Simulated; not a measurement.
Program: an electronic-structure code.

Input file:

```yaml
crystal:
  periodic: [false, false, false]
  atoms:
    - { symbol: Si, position_ang: [0.341529, -0.49086, -1.230311] }
    - { symbol: O, position_ang: [1.762232, 0.479382, -1.092225] }
    - { symbol: F, position_ang: [0.994576, -1.525983, -2.418306] }
    - { symbol: F, position_ang: [0.040965, -1.71776, -0.091415] }
    - { symbol: H, position_ang: [-0.876507, -0.004749, -1.913219] }
    - { symbol: H, position_ang: [0.683009, 1.290418, 0.361218] }
    - { symbol: O, position_ang: [-0.089944, 0.693206, 0.324372] }
    - { symbol: Si, position_ang: [-1.139396, 0.304346, 1.682104] }
    - { symbol: H, position_ang: [2.525741, 0.268508, -1.651261] }
    - { symbol: H, position_ang: [-1.482629, 1.617597, 2.308209] }
    - { symbol: H, position_ang: [-0.431389, -0.575305, 2.650813] }
    - { symbol: H, position_ang: [-2.328289, -0.3388, 1.070122] }
basis:
  gaussian: { orbitals: "6-31G" }
hamiltonian:
  xc: cam_b3lyp
neb:
  order_check: false
  images: 4
  f_tol: 0.05
  max_iterations: 8
  climbing: false
  final_atoms:
    - { symbol: Si, position_ang: [0.10948919, -0.61141551, -1.04725349] }
    - { symbol: O, position_ang: [1.42041399, 0.98119442, -1.36228642] }
    - { symbol: F, position_ang: [1.5628354, -1.47378066, -1.11868934] }
    - { symbol: F, position_ang: [-0.87174395, -1.91271768, -0.53878958] }
    - { symbol: H, position_ang: [-0.47356199, -0.27825862, -2.36087906] }
    - { symbol: H, position_ang: [1.28595001, 1.5272927, -0.56253644] }
    - { symbol: O, position_ang: [-0.16458375, 0.35659088, 0.32461359] }
    - { symbol: Si, position_ang: [-1.11181543, 0.17079204, 1.75379676] }
    - { symbol: H, position_ang: [2.34912915, 0.79684957, -1.57854521] }
    - { symbol: H, position_ang: [-0.91284446, 1.43322502, 2.53092183] }
    - { symbol: H, position_ang: [-0.63695908, -0.99795474, 2.55425264] }
    - { symbol: H, position_ang: [-2.55641107, 0.00818259, 1.40549572] }
  initial_path: idpp
  relax_end_points: true
```

Command:

```bash
$ dft run input.yaml --threads 2 --pin off --max-ram 3072MiB --backend cpu --events-out ev --progress --plain --runs-dir out
```

Problem. What happens when this is run?

Solution. The input was rejected before any iteration.

```
Error: invalid value for `basis.gaussian`: such a run doesn't read neb.relax_end_points; remove what it names
```

Run time: the CAM-B3LYP/6-31G path search behind this (12 atoms in its input) lasted 0.03 s of wall time on 2 threads of Arm Neoverse N1. The host was shared, so the time is rough. The program was a development build.
